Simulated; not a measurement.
A nudged elastic band was laid between two geometries of CH$_{4}$NSb (7 atoms, charge 0, multiplicity 1).

The calculation used RKS B3LYP-D4/def2-SVP.

```yaml
movable_images: 9
climbing_image: yes
spring: 5.0 eV/Å²
optimiser: quadratic models (default)
start_path: through a guess of the saddle point
force_threshold: 0.05 eV/Å
iteration_limit: 42
end_points: relaxed
```

Initial state:

```xyz
7
Properties=species:S:1:pos:R:3
C -0.896 -0.529 -0.776
N -0.718 -0.502 0.476
Sb 1.173 -0.049 1.289
H -1.892 -0.810 -1.173
H -0.138 -0.286 -1.552
H 0.633 1.481 1.872
H 1.839 0.694 -0.136
```

Final state:

```xyz
7
Properties=species:S:1:pos:R:3
C -0.979 -0.114 -1.305
N -0.714 -0.630 -0.155
Sb 0.823 -0.134 1.394
H -1.290 -1.418 0.147
H -0.289 0.732 -1.524
H 0.427 1.538 1.274
H 2.023 0.025 0.169
```

Q: Which bonds break or form, and what moves?

A: Bonds broken: C1–H4. Bonds formed: N2–H4.

Q: What energy profile does the band end with?

A: It converged. The highest image is number 7 of 0 to 10, 3.22 eV above the first end and 1.84 eV above the last; the last end lies 1.38 eV above the first. Neighbouring images differ by up to 1.7 eV, so the band resolves the path poorly. A vibrational analysis at the climbing image gives one clearly imaginary mode, 1929i cm⁻¹: a first-order saddle point. The orbitals stay closed-shell, which can raise the energy where a bond breaks towards radicals; this wasn't checked here.

| image | path coordinate (Å) | energy (eV) | C1–H4 (Å) | N2–H4 (Å) |
| --- | --- | --- | --- | --- |
| 0 | 0.00 | 0.00 | 1.11 | 2.05 |
| 1 | 0.19 | 0.01 | 1.11 | 2.04 |
| 2 | 0.39 | 0.08 | 1.10 | 1.99 |
| 3 | 0.58 | 0.34 | 1.10 | 1.87 |
| 4 | 0.77 | 0.91 | 1.10 | 1.72 |
| 5 | 0.96 | 1.79 | 1.12 | 1.55 |
| 6 | 1.16 | 2.76 | 1.19 | 1.37 |
| 7 | 1.35 | 3.22 | 1.30 | 1.19 |
| 8 | 2.04 | 1.50 | 1.87 | 1.02 |
| 9 | 2.73 | 1.38 | 1.98 | 1.02 |
| 10 | 3.42 | 1.38 | 1.98 | 1.02 |

Q: What is the geometry of the highest image?

A: 
```xyz
7
Properties=species:S:1:pos:R:3
C -0.887 -0.377 -1.148
N -0.712 -0.556 0.123
Sb 1.128 -0.160 1.343
H -1.762 -0.890 -0.328
H -0.106 0.026 -1.842
H 0.483 1.348 1.879
H 1.856 0.609 -0.027
```

Time of the run: 11 min on 1 thread of Intel(R) Xeon(R) Platinum 8488C (Sapphire Rapids) (shared host), peak memory 0.24 GiB.
